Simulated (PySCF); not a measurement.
F₄Ta (SMILES [F][Ta]([F])([F])[F]), doublet, geometry from GFN2-xTB (such geometries of metal compounds can be far from the true shape) (the multiplicity is a formal guess) (core potentials on Ta).

Here is a job for PySCF.
```python
from pyscf import gto, scf, dft

mol = gto.Mole()
mol.atom = '''
    Ta    0.00000000    0.00000000   -0.00000000
    F     0.51886739    1.16694161   -1.28956491
    F     0.10389302   -1.25026783    1.31148402
    F    -0.44161278   -1.25382413   -1.23566053
    F    -0.18114763    1.33715035    1.21374142
'''
mol.basis = 'def2-sv(p)'
mol.ecp = {'Ta': 'def2-sv(p)'}
mol.spin = 1
mol.verbose = 4
mol.build()

mf = dft.UKS(mol)
mf.xc = 'b3lyp'
mf.kernel()
```

Problem. What does this run give for the HOMO energy, nuclear repulsion energy, Mulliken (on the basis functions themselves) charges in atom order, dipole moment, total energy, number of basis functions?

Solution. 
- HOMO energy: -7.33 eV
- nuclear repulsion energy: 226.2536 Eh
- Mulliken (on the basis functions themselves) charges in atom order: Ta1 1.53, F2 -0.38, F3 -0.38, F4 -0.38, F5 -0.38
- dipole moment: 0.00 D
- total energy: -456.2871 Eh
- number of basis functions: 81

These values belong to the state on which the SCF converged, which isn't shown to be the lowest.
